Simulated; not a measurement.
The numbers below are computed, except where a source is named.
All-electron atom: Mn I in [Ne] 3s2 3p5 3d5 4s2 4f1 (not the ground configuration). Level of theory: Dirac Kohn-Sham, Wu-Cohen GGA, spin-unpolarised, spherical densities, point nucleus; open shells fill j = l - 1/2 first (a radial shooting solver on a logarithmic mesh with Libxc functionals).

Radial electron density D(r) = 4 pi r^2 rho(r):

r (bohr),D(r) (e/bohr)
0.002004,0.5393
0.002352,0.7259
0.00276,0.9742
0.003265,1.322
0.003832,1.760
0.004497,2.332
0.005277,3.071
0.006193,4.019
0.007326,5.284
0.008597,6.793
0.01009,8.636
0.01184,10.84
0.01389,13.41
0.0163,16.29
0.01929,19.55
0.02263,22.70
0.02656,25.64
0.03117,28.06
0.03658,29.63
0.04327,30.10
0.05077,29.33
0.05958,27.58
0.06992,25.40
0.08205,23.61
0.09706,23.08
0.1139,24.38
0.1337,27.24
0.1569,30.60
0.1841,32.84
0.2178,32.35
0.2555,28.62
0.2999,22.70
0.3519,16.68
0.413,12.70
0.4846,11.70
0.5733,12.94
0.6727,14.27
0.7895,14.07
0.9265,12.00
1.087,8.886
1.286,5.744
1.509,3.608
1.771,2.370
2.078,1.711
2.439,1.283
2.885,0.8802
3.386,0.5240
3.973,0.2552
4.663,0.1013
5.472,0.03354
6.473,0.01245
7.596,0.01268
8.914,0.02078
10.46,0.03432
12.28,0.05279
14.41,0.07018
17.04,0.07824
20,0.06947
23.47,0.03195
27.54,0.01061
32.32,0.002409
38.23,0.0003128

D(r) has 4 maxima, at r = 0.0422, 0.196, 0.717, 17.2 bohr, and minima at 0.0940, 0.473, 6.96 bohr, inside which lie 2.13, 10.67, 24.01 electrons.

The calculation behind this took 0.31 s (wall time) on one thread (processor not recorded).
